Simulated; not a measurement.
Reactions of C₂H₆O₂Si, SMILES `O=CC[SiH2]O`.

Computed with an electronic-structure code on PBE0-D4/def2-TZVP structures; ΔE is electronic, products minus reactants. CCSD(T)/CBS is the MP2 limit (def2-TZVPP, def2-QZVPP) plus CCSD(T) − MP2 in def2-TZVPP, frozen cores. This one scheme is used for every species. DFT in def2-TZVPP. Each species was taken in one conformer, which may not be the lowest.

```
                                                             reaction  CCSD/CBS(def2) (kcal/mol)  PBE0-D4 (kcal/mol)  PBE-D4 (kcal/mol)  HF/CBS(def2) (kcal/mol)
                          `O=CC[SiH2]O` + `OCO` → `O=CCOCO` + silanol                       23.4                24.3               24.0                     19.3
        `O=CC[SiH2]O` + `O[SiH2]F` → `O[SiH2]O[SiH2]F` + acetaldehyde                      -29.1               -25.4              -23.7                    -35.4
                              `O=CC[SiH2]O` + H₂ → `O=CC[SiH3]` + H₂O                       18.7                19.0               19.5                     17.6
`O=CC[SiH2]O` + `N[Si](O)(F)F` → `O[SiH2]N[Si](O)(F)F` + acetaldehyde                      -15.8               -14.2              -13.2                    -18.4
                         `O=CC[SiH2]O` + CH₃SH → `CSC[SiH2]O` + `C=O`                       10.9                11.7               11.4                     13.2
    `O=CC[SiH2]O` + `O[SiH](O)O` → `O[SiH2]O[SiH](O)O` + acetaldehyde                      -29.8               -26.6              -25.0                    -34.6
                   `O=CC[SiH2]O` + CH₃OH → `OC[SiH2]O` + acetaldehyde                        6.0                 6.4                5.9                      5.5
                      `O=CC[SiH2]O` + `COCO` → `COCOC=O` + `C[SiH2]O`                       -7.3                -8.1               -8.4                    -10.6
                                      `O=CC[SiH2]O` → `CC(=O)O[SiH3]`                       -3.2                -4.3               -4.1                     -8.0
                                   `O=CC[SiH2]O` → `O=CCO` + `[SiH2]`                       98.8               100.0               97.1                     94.5
```

Give the CCSD(T)/CBS values in the same order. (An estimate is asked.)

The program gave: 23.8, -28.0, 19.6, -15.3, 10.5, -28.9, 6.3, -7.3, -3.1, 99.9 kcal/mol.

Largest T1 diagnostic: 0.015, for `C=O`.

Wall times of runs on species here (2 to 13 atoms): PBE-D4/def2-TZVPP single point (25 runs), 0.1 to 16 s each on 2 to 4 threads, plus one NVIDIA H100 GPU for 2 of the runs; CCSD(T)/def2-QZVPP single point (9 runs), 0.15 to 87 s each on 2 to 4 threads, plus one NVIDIA H100 GPU for 3 of the runs; CCSD(T)/def2-TZVPP single point (25 runs), 0.1 s to 5.6 min each on 2 to 4 threads, plus one NVIDIA H100 GPU for 3 of the runs; PBE0-D4/def2-TZVP vibrational analysis (19 runs), 0.15 s to 3.4 min each on 2 to 4 threads. They ran on various AMD EPYC, Arm Neoverse and Intel Xeon processors (where recorded). Some hosts and some GPUs were shared with other jobs. The program was a development build.
